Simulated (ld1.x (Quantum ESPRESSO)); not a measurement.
## Logarithmic derivatives: tellurium (Te), TM

Te (Z = 52), norm-conserving Troullier–Martins (Kleinman–Bylander form), made with ld1.x (Quantum ESPRESSO) 7.5 (PBE, fully relativistic). Core [Kr] 4d10, reference 5s1 5p5. Waves: 5p (bound): rc 1.70 bohr; 5s (bound): rc 1.35 bohr. Local part: the s channel. Core correction: none.

Open shells are filled in proportion to 2j + 1 (rel_dist='average').

The phase is arctan(r·u′/u) with u = r·R(r), unwrapped; energies in Ry, scanned from -3 to 5 Ry. A pole is an energy at which the radial function vanishes at the test radius. The pseudo phase is shifted by a multiple of π to meet the all-electron one at the reference energy, and phase errors are pseudo minus all-electron; the curves can meet again beyond the range given. Levels narrower than the energy grid can be missing from the lists of poles.

```tsv
channel	radius (bohr)	reference energy (Ry)	poles, all-electron	poles, pseudo	unbroken range about the reference energy with phases within 0.05 rad	phase error 1 Ry above the reference energy (rad)
s	1.85	-1.16	3.91	0.84	below -0.2	-0.051
p1/2	1.85	-0.52	none	none	the whole range	+0.012
p3/2	1.85	-0.46	none	none	the whole range	-0.004
```

Note: ghost states, extra bound levels that the all-electron valence spectrum of the same l lacks: p3/2 at -749.9 eV, p1/2 at -257.3 eV. A true bound ghost makes a file unfit for plane-wave use.

Phases in the p3/2 channel:

| E (Ry) | all-electron | pseudo |
| --- | --- | --- |
| -3.00 | 1.202 | 1.197 |
| -2.76 | 1.182 | 1.177 |
| -2.52 | 1.159 | 1.154 |
| -2.28 | 1.132 | 1.128 |
| -2.04 | 1.101 | 1.098 |
| -1.80 | 1.064 | 1.062 |
| -1.56 | 1.020 | 1.018 |
| -1.32 | 0.967 | 0.966 |
| -1.08 | 0.901 | 0.900 |
| -0.84 | 0.819 | 0.819 |
| -0.60 | 0.715 | 0.714 |
| -0.36 | 0.580 | 0.580 |
| -0.12 | 0.408 | 0.408 |
| 0.12 | 0.195 | 0.194 |
| 0.36 | -0.050 | -0.053 |
| 0.60 | -0.303 | -0.308 |
| 0.84 | -0.535 | -0.540 |
| 1.08 | -0.729 | -0.734 |
| 1.32 | -0.882 | -0.886 |
| 1.56 | -1.001 | -1.005 |
| 1.80 | -1.094 | -1.097 |
| 2.04 | -1.168 | -1.170 |
| 2.28 | -1.228 | -1.229 |
| 2.52 | -1.276 | -1.277 |
| 2.76 | -1.317 | -1.317 |
| 3.00 | -1.351 | -1.350 |
| 3.24 | -1.381 | -1.379 |
| 3.48 | -1.406 | -1.404 |
| 3.72 | -1.429 | -1.425 |
| 3.96 | -1.448 | -1.444 |
| 4.20 | -1.466 | -1.461 |
| 4.44 | -1.482 | -1.476 |
| 4.68 | -1.497 | -1.490 |
| 4.92 | -1.510 | -1.503 |

Timing: the run behind this needed 1.8 s (wall time) on one thread (processor not recorded).
